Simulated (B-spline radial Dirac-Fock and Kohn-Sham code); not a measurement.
## Cm: input and output of one calculation

ΔSCF core binding energies without Breit or QED terms, calculated with a radial atomic solver. Keys: rel is the Hamiltonian (dirac, or spin-free x2c and nr, where L3 and M5 stand for the whole 2p and 3d shells), method is hf or an exchange,correlation pair (spin-unpolarised, also for the hole states), nuc the nuclear model, radius_factor scales its radius, rmax is the box in bohr, h the logarithmic mesh step, order the B-spline order, points the quadrature points per cell, c_factor scales the speed of light, and damp, ndamp, maxit and tol steer the iteration. The run stops when the commutator error falls below 10·tol·max(1, Z/10), or the numerical noise floor, and the energy has settled to about 1e-8 Ha; the virial ratio is −V/T.

Input (task.json):

```json
{"items": [{"Z": 96, "q": 0, "cfg": [[1, 0, 2], [2, 0, 2], [2, 1, 6], [3, 0, 2], [3, 1, 6], [3, 2, 10], [4, 0, 2], [4, 1, 6], [4, 2, 10], [4, 3, 14], [5, 0, 2], [5, 1, 6], [5, 2, 10], [5, 3, 7], [6, 0, 2], [6, 1, 6], [6, 2, 1], [7, 0, 2]], "A": 247, "rrms": 5.8153, "do": "settings", "holes": ["K", "L3", "M5"],
  "settings": [{"rel": "dirac", "method": "hf", "nuc": "fermi", "radius_factor": 1.0, "rmax": 45.0, "h": 0.9, "order": 8, "points": 10, "c_factor": 1.0, "maxit": 68, "damp": 0.5, "ndamp": 3, "tol": 1e-08}]}]}
```

Command: `python xray2_run.py task.json out`

Ground-state iterations:

```
iter   energy (Ha)        error
   1   -30939.83923809  7.63e+00
   2   -30984.67847902  9.82e-01
   3   -30986.67395597  3.83e-01
   4   -30987.57956912  1.54e-01
   5   -30987.95475426  4.95e-02
   6   -30987.97960163  1.24e-02
   7   -30987.98120652  2.80e-03
   8   -30987.98131920  3.68e-04
   9   -30987.98132356  6.36e-05
  10   -30987.98132371  1.09e-05
  11   -30987.98132371  1.04e-06
  12   -30987.98132371  1.46e-07
```

The ground state converged in 12 iterations, with total energy -30987.98132 Ha, virial ratio 1.85441 and highest orbital energy -5.07 eV. ΔSCF binding energies: K (1s) 129874.5 eV, L3 (2p3/2) 19819.8 eV, M5 (3d5/2) 4513.9 eV.

Q: One setting is unsound. Which, and why?

A: h is too large to resolve the orbitals. With the default settings (Dirac Hartree-Fock): The ground state converged in 12 iterations, with total energy -31324.48384 Ha, virial ratio 1.79877 and highest orbital energy -4.81 eV. ΔSCF binding energies: K (1s) 129094.1 eV, L3 (2p3/2) 19045.6 eV, M5 (3d5/2) 4027.3 eV.
